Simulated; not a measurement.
Values are calculated unless marked as measured or tabulated.
All-electron atom: the curium ion Cm60+ in [Ar] 3d10 4s1.75 4p6 5p0.25 (fractional occupations, a model configuration).

Code: a radial shooting solver on a logarithmic mesh with Libxc functionals. Model: Dirac Kohn-Sham, PBE, spin-unpolarised, spherical densities, point nucleus; open shells are shared between the two j in proportion to 2j + 1.

Energy parts (hartree):
total: -28404.9324
kinetic: 36497.8812
electron-nucleus: -69438.5106
Hartree: 4910.0063
exchange-correlation: -374.3093

Orbitals (lengths in bohr, moments of r in powers of bohr; r(max) is where P^2 peaks; r(90%) holds 90 % of the orbital's charge):
orbital       occ.  eigenvalue (hartree)    r(max)       <r^4>  r(90%)      <r>
1s1/2            2             -4858.015  0.007484   1.549e-07  0.0238  0.01278
2s1/2            2             -1027.369   0.04536  0.00002045  0.0838  0.05276
2p1/2            2             -996.3976   0.03199  0.00001156  0.0723  0.04249
2p3/2            4             -821.6992   0.04145  0.00002346  0.0866  0.05324
3s1/2            2             -354.1722    0.1275   0.0006841   0.201   0.1359
3p1/2            2             -340.6414    0.1177   0.0005724   0.193   0.1273
3p3/2            4             -298.4952    0.1358   0.0009329   0.217   0.1455
3d3/2            4             -278.3696    0.1038   0.0005706   0.193   0.1248
3d5/2            6             -269.9254    0.1086   0.0006535   0.200   0.1301
4s1/2         1.75             -169.2843    0.2698    0.009722   0.386   0.2720
4p1/2            2             -163.2646    0.2639    0.009313   0.383   0.2668
4p3/2            4             -148.9179    0.2922     0.01333   0.418   0.2930
5p1/2    0.0833333             -95.82859    0.4766     0.07619   0.642   0.4592
5p3/2     0.166667             -89.36232    0.5149      0.1006   0.687   0.4932

The highest occupied level is 5p3/2 at -2431.7 eV. The density falls to 0.001 e/bohr^3 at r = 0.93 bohr.

Cost: the run behind this needed 0.1 s (wall time) on one thread (processor not recorded).
